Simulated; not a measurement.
Isolated molecules relaxed with PBE0-D4/def2-TZVP; ΔE leaves out vibrations. CCSD(T)/CBS is the MP2 limit (def2-TZVPP, def2-QZVPP) plus CCSD(T) − MP2 in def2-TZVPP, frozen cores. This one scheme is used for every species. DFT in def2-TZVPP. B3LYP here is the variant with VWN-RPA as its local correlation; programs differ in this. For Ge outer-core shells are correlated without core-valence functions, which leaves a few kJ/mol of doubt a bond. Scalar relativity is left out up to krypton.

Consider the ligand exchange at a Ge–C bond: `N#[C][Ge]([F])([F])[Cl]` + H–F → `[F][Ge]([F])([F])[Cl]` + `C#N`.

```csv
level,ΔE (kJ/mol)
B3LYP,-66.0
HF/def2-SVP,-71.5
CCSD/def2-SVP,-68.9
HF/CBS(def2),-78.3
```

(1) What does CCSD(T)/CBS give? (Best estimate.)

Largest T1 diagnostic among the species: 0.014.

## Answers

(1) The calculation gave: -54.8 kJ/mol. The listed levels differ from it by -11.2, -16.7, -14.1, -23.5 kJ/mol.

At CCSD(T), def2-SVP lies −12.5 kJ/mol from the extrapolated value and def2-TZVPP −0.8 kJ/mol. Leaving LDA and LC-ωPBE aside and taking each functional with its dispersion term where it has one, the values, not all of them listed here, spread over 15.4 kJ/mol, from B97M-V to revPBE-D4. The D4 term adds +5.3 kJ/mol with B3LYP and +3.0 kJ/mol with PBE0; it sums over pairs of atoms, weighted by their polarisabilities, and B3LYP, whose exchange is more repulsive, gets the larger term.

CCSD(T)/CBS has its own doubt, a few kJ/mol and more with outer-core shells, so smaller differences from it don't rank the levels.

Wall times of runs on species here (2 to 6 atoms): revPBE-D4/def2-TZVPP single point (4 runs), 0.15 to 1.2 s each; B97M-V/def2-TZVPP single point (4 runs), 0.45 to 3.7 s each; PBE0-D4/def2-TZVP relaxation (4 runs), 0.76 to 14 s each; PBE0-D4/def2-TZVP vibrational analysis (4 runs), 1.2 to 60 s each. They ran on 2 to 4 threads of Intel Xeon 6975P-C (where recorded). Some hosts were shared with other jobs. The program was a development build.
